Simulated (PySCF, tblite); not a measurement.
C6H16OP2.
Atom-mapped SMILES: `[CH3:1][CH2:2][P@@H:3](=[O:4])[CH2:5][CH2:6][P:7]([CH3:8])[CH3:9]` (hydrogens: H10, H11, H12 on C1; H13, H14 on C2; H15 on P3; H16, H17 on C5; H18, H19 on C6; H20, H21, H22 on C8; H23, H24, H25 on C9)

Computed geometry: GFN2-xTB, gas phase.

(1) List the bond lengths, angles and torsions at this level.

Results:

(1) 
| bond | length (Å) | order |
| --- | --- | --- |
| C1–C2 | 1.521 | single |
| C2–P3 | 1.831 | single |
| P3=O4 | 1.466 | double |
| P3–C5 | 1.831 | single |
| C5–C6 | 1.517 | single |
| C6–P7 | 1.860 | single |
| P7–C8, P7–C9 | 1.848 | single |
| C1–H10, C1–H11, C1–H12 | 1.089 | single |
| C2–H13 | 1.095 | single |
| C2–H14 | 1.090 | single |
| P3–H15 | 1.393 | single |
| C5–H16 | 1.095 | single |
| C5–H17 | 1.097 | single |
| C6–H18 | 1.094 | single |
| C6–H19 | 1.095 | single |
| C8–H20 and 5 like bonds | 1.089 | single |

Bonds in one row agree within 0.01 Å and their mean is given. Orders are formal, as drawn. A selection of angles:
| angle | degrees |
| --- | --- |
| C2–C1–H10 | 110.1 |
| C2–C1–H12 | 111.2 |
| H10–C1–H11 | 108.1 |
| H10–C1–H12 | 108.7 |
| C1–C2–P3 | 107.9 |
| C1–C2–H13 | 110.6 |
| C1–C2–H14 | 111.3 |
| P3–C2–H13 | 107.0 |
| P3–C2–H14 | 110.8 |
| H13–C2–H14 | 109.2 |
| C2–P3–O4 | 114.0 |
| C2–P3–C5 | 108.4 |
| C2–P3–H15 | 103.5 |
| O4–P3–C5 | 111.9 |
| O4–P3–H15 | 113.0 |
| C5–P3–H15 | 105.3 |
| P3–C5–C6 | 115.4 |
| P3–C5–H16 | 105.3 |
| P3–C5–H17 | 105.3 |
| C6–C5–H16 | 111.6 |
| C6–C5–H17 | 111.9 |
| H16–C5–H17 | 106.7 |
| C5–C6–P7 | 111.4 |
| C5–C6–H18 | 109.9 |
| C5–C6–H19 | 110.7 |
| P7–C6–H18 | 106.7 |
| P7–C6–H19 | 110.0 |
| H18–C6–H19 | 107.9 |
| C6–P7–C8 | 97.5 |
| C6–P7–C9 | 98.9 |
| C8–P7–C9 | 98.3 |
| P7–C8–H20 | 109.2 |
| P7–C8–H22 | 111.6 |
| H20–C8–H21 | 108.4 |
| H20–C8–H22 | 109.6 |
| P7–C9–H24 | 108.4 |

Torsions: C1–C2–P3–O4 54° (synclinal); C2–P3–C5–C6 45° (synclinal); P3–C5–C6–P7 43° (synclinal); C5–C6–P7–C8 172° (antiperiplanar).

The 5 C–P bonds span 1.831 Å (C2–P3, drawn single) to 1.860 Å (C6–P7, drawn single), a spread of 0.029 Å. Of the pairs four or more bonds apart, P7···H15 is among the closest relative to their van der Waals radii: 2.80 Å, 93 % of the sum of Bondi's values. P3 (phosphoryl phosphorus) is distorted tetrahedral (angles from 103.5° to 114.0°). P7 (phosphine phosphorus) is pyramidal (angles 98.9°, 98.3° and 97.5°, sum 294.7°, 0.90 Å off the plane of its three neighbours).

Point group: C1 (no symmetry element, even within 0.4 Å). Its GFN2-xTB frequencies are all real (lowest 49 cm⁻¹). One conformer, not necessarily the lowest.

Cost: one of the runs behind this, the PBE0/pcSseg-1 NMR shielding run (25 atoms in its input), took 2.2 min on one thread (processor not recorded).
